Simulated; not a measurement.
## One elementary step

Start structure (CH₁₀AlO₃Si, doublet), relaxed at PBE0-D4/def2-TZVP:

Al1  (0.110, 1.226, 0.124)
O2  (0.611, -0.372, -0.474)
Si3  (0.497, -1.155, -1.904)
C4  (-1.701, 1.736, -0.453)
H5  (0.489, -0.196, 2.144)
O6  (-0.066, 0.635, 1.985)
H7  (1.195, -1.321, 0.867)
O8  (1.283, -1.518, 1.830)
H9  (-0.874, -1.692, -2.124)
H10  (1.454, -2.296, -1.904)
H11  (0.833, -0.253, -3.041)
H12  (-1.723, 1.976, -1.520)
H13  (-2.073, 2.614, 0.083)
H14  (-2.400, 0.911, -0.279)
H15  (0.146, 1.294, 2.653)
H16  (2.222, -1.591, 2.015)
(Å)

The step: CH₆AlOSi ([CH3][Al][O][SiH3]) + H₂O + H₂O → CH₄AlO ([CH3][Al][OH]) + SiH₄O ([OH][SiH3]) + H₂O (still joined by a long Al–O bond); bonds formed: O2–H7, H5–O8; dative contacts that become bonds: Al1–O6; bonds broken: H5–O6, H7–O8; bonds weakened to dative contacts: Al1–O2. Program: an electronic-structure code. Basis: def2-TZVPP and def2-QZVPP. Cores are frozen in the correlated methods; orbitals are unrestricted. Extrapolation: Hartree–Fock as exp(−7.88 √X), correlation as X^−2.97. Energies below are by CCSD(T) at an estimated basis limit (MP2 extrapolated from triple and quadruple zeta, plus CCSD(T) − MP2 in triple zeta).

(1) What are the electronic barrier and the energy of the step, from the start structure to the end structure? (Judge from chemistry; the value comes from the calculation.)

No T1 diagnostic of these runs exceeds 0.013. ⟨S²⟩ of the unrestricted Hartree–Fock references: 0.75 (a pure state has 0.75).

Results:

(1) The calculation gives: Barrier 0.387 eV; step energy 0.183 eV (uphill); reverse barrier, their difference, 0.204 eV. Barrier and step energy count from the start structure, the reverse barrier from the end structure.

The saddle point: One imaginary mode of 790i cm⁻¹.
```json
{"pair": "Al1–O6", "start (Å)": "1.96", "saddle (Å)": "1.84", "end (Å)": "1.78"}
{"pair": "O2–H7", "start (Å)": "1.74", "saddle (Å)": "1.24", "end (Å)": "1.03"}
{"pair": "H5–O8", "start (Å)": "1.57", "saddle (Å)": "1.11", "end (Å)": "1.00"}
{"pair": "Al1–O2", "start (Å)": "1.78", "saddle (Å)": "1.87", "end (Å)": "1.95"}
{"pair": "H5–O6", "start (Å)": "1.01", "saddle (Å)": "1.32", "end (Å)": "1.63"}
{"pair": "H7–O8", "start (Å)": "0.99", "saddle (Å)": "1.17", "end (Å)": "1.50"}
```

Zero-point energy (harmonic, PBE0-D4): ZPE is 3.146 eV at the start and 3.009 eV at the saddle, so the barrier goes from 0.387 to 0.250 eV.

Labels in which every atom is bracketed show which atoms are joined, not bond orders.

For scale, one of the runs: CCSD(T)/def2-TZVPP, 348 basis functions, launched by `dft run in.yaml --threads 4 --pin off --events-out ev --progress --plain --max-ram 66560MiB --backend cuda --devices 0, --max-vram 37GiB`. Hardware: 4 CPU threads of an AMD EPYC 7R13 and a share of one NVIDIA H100, shared host. Wall time 30 s; peak host memory 0.88 GiB.
